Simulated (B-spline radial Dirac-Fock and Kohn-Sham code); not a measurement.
Cf⁶⁺: non-radiative channels of the 4p1/2 vacancy

System: Cf⁶⁺, configuration [Rn] 5f6.

Model: a relativistic independent-particle model: LDA orbitals of the hole state, radiative multipoles to third order, Auger rates from the Coulomb interaction with a continuum orbital, Dirac-Fock energies. Program: a radial finite-basis atomic code. Kinetic energies are configuration averages from the vacuum level; the two-hole energies are estimated from single-hole states.

```
transition  kinetic energy (eV)  width (meV)  share (%)
   N2-N5N6                11.73          910        9.6
   N2-N4O1                83.65          749        7.9
   N2-N3O5                85.42          355        3.7
   N2-N4O2                164.5          620        6.5
   N2-N5O2                224.0          504        5.3
   N2-N4O3                250.7          682        7.2
   N2-N4O4                373.4          365        3.8
   N2-N4O5                386.2          508        5.4
   N2-N6O2                622.2          427        4.5
   N2-N7O2                637.8          647        6.8
```

Coster-Kronig rates are the weakest part of this model and often come out 1.5 to 2.5 times too large. The listed channels hold 61 % of the non-radiative rate. Summed by principal shells, of 9.49 eV in all: NNO 69.6 %, NNN 14.9 %, NNP 9.1 %, NOO 5.2 %, NOP 1.1 %.

Values without a named source are computed, but for edge energies of neutral atoms, which are taken from tables.
